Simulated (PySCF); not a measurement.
Structure revision by computed shifts

A compound C3H4BrF gives the data below (simulated from a calculation) and was assigned the structure `F/C=C\CBr`.

$^{13}$C{$^{1}$H} NMR (computed): δ 147.4 (C, d, J = 13.2 Hz), 122.6 (CH2, d, J = 9.5 Hz), 84.9 (CH2, d, J = 253.0 Hz).

$^{1}$H NMR (300 MHz, computed): δ 6.20 (dtd, J = 4.3, 2.9, 1.1 Hz, 1H), 5.88 (dtd, J = 6.7, 3.0, 1.1 Hz, 1H), 4.73 (dt, J = 54.3, 3.0 Hz, 2H).

Level of theory: structure optimised with PBE0-D3(BJ)/def2-SVP, shieldings: GIAO PBE0/pcSseg-1, J: B3LYP/pcJ-1 (pcSseg-1 on Br), in PySCF 2.14.0 with density-fitted response routines (fast rotation and ring inversion assumed for equivalent nuclei, one computed conformer, no solvent model, non-relativistic Hamiltonian).

Shifts are taken against calculated references (same method and geometry level): $^{1}$H and $^{13}$C vs TMS.

Q: Compare with the shifts computed for the proposed structure, pairing carbons in order of shift.

A: Numbering as in the mapped SMILES `[F:1]/[CH:2]=[CH:3]\[CH2:4][Br:5]`. Hydrogens are named by the atom that carries them.

```
atom  computed for proposal  given list  difference
  C2                  159.5       147.4       +12.1
  C3                  116.1       122.6        -6.5
  C4                   33.0        84.9       -51.9
```

The rms difference is 31.0 ppm and the largest -51.9 ppm at C4 (allylic sp3 CH2 bonded to Br). The carbon types in order of shift don't match either: CH, CH, CH2 for the proposal against C, CH2, CH2 in the data. The proposal doesn't fit.

Q: Which isomer fits?

A: SMILES C=C(Br)CF.

1. Carbon types of the structure: 1 × C, 2 × CH2, which accounts for all hydrogens.
2. δC 147.4: fully substituted alkene carbon; the olefinic region.
3. δC 122.6: terminal =CH2 carbon; as expected for a trigonal carbon in a double bond.
4. δC 84.9: allylic sp3 CH2 bonded to F; deshielded by the electronegative neighbour.
5. δH 6.20, 5.88: hydrogen on a terminal =CH2 carbon; a vinylic proton, deshielded by the sp2 carbon and the C=C anisotropy.

The data come from this structure; uniqueness wasn't tested.

The calculation has no spin–orbit term, so carbons bonded to Br come out too deshielded (the heavy-atom effect is absent). Common functionals overestimate the size of one-bond C–F couplings by tens of Hz; these are unscaled. Multiplet labels drop couplings under 1 Hz and merge nearly equal ones. Shifts are as computed. Against solution values, carbons near 30 ppm lie about +2 ppm off and those near 130 ppm about +5 ppm; carbons on Br a further +13 ppm. Of 1211 compounds with measured shifts, 218 miss one by over three times the rms of a fit or turn the order of signals round; such compounds aren't used in these exercises.

Cost: 3 timed runs behind this (inputs of 9 atoms) took 13 to 75 s of wall time each, on one thread (processor not recorded).
